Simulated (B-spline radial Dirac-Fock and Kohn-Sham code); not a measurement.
## Levels of muonic ²²²Rn

Nucleus: ²²²Rn, Gaussian distribution, rms radius 5.6915 fm (measured, Angeli and Marinova 2013).

The computed values come from a radial B-spline solver: the Dirac equation of a negative muon with reduced mass in the field of a spherical finite nucleus, with the Uehling potential to all orders; nuclear polarisation, deformation, hyperfine structure, self-energy, higher-order vacuum polarisation, relativistic recoil and electron screening are left out.

```
 level  binding (keV)  point nucleus, no QED (keV)  vacuum polarisation (keV)  ⟨r⟩ (fm)
 1s1/2          11410                        23390                     73.261       7.9
 2s1/2           3946                         6018                     21.937      23.2
 2p1/2           5239                         6018                     35.232      14.8
 2p3/2           5030                         5334                     32.339      15.6
 3s1/2           1940                         2595                      8.606      47.5
 3p1/2           2339                         2595                     11.927      36.7
 3p3/2           2284                         2391                     11.285      37.6
 3d3/2           2394                         2391                     11.929      29.7
 3d5/2           2344                         2337                     11.147      30.7
 4d3/2           1342                         1342                      5.180      60.0
 4d5/2           1321                         1319                      4.889      61.2
 4f5/2           1323                         1319                      4.331      52.1
 4f7/2           1312                         1308                      4.197      52.9
 5f5/2          846.3                        844.1                      2.184      91.6
 5f7/2          840.6                        838.5                      2.120      92.4
 5g7/2          840.3                        838.5                      1.837      80.6
 5g9/2          836.9                        835.1                      1.807      81.1
 6g7/2          583.5                        582.5                      1.017     129.2
 6g9/2          581.5                        580.5                      1.000     129.8
 6h9/2          581.4                        580.5                      0.851     114.9
6h11/2          580.1                        579.3                      0.843     115.4
```

Q: By how much does the finite nuclear size lower the 1s binding energy?

A: By 12050 keV, 51.53 % of the point-nucleus value (point value plus vacuum polarisation less the binding energy). The 1s orbit has ⟨r⟩ = 7.9 fm.
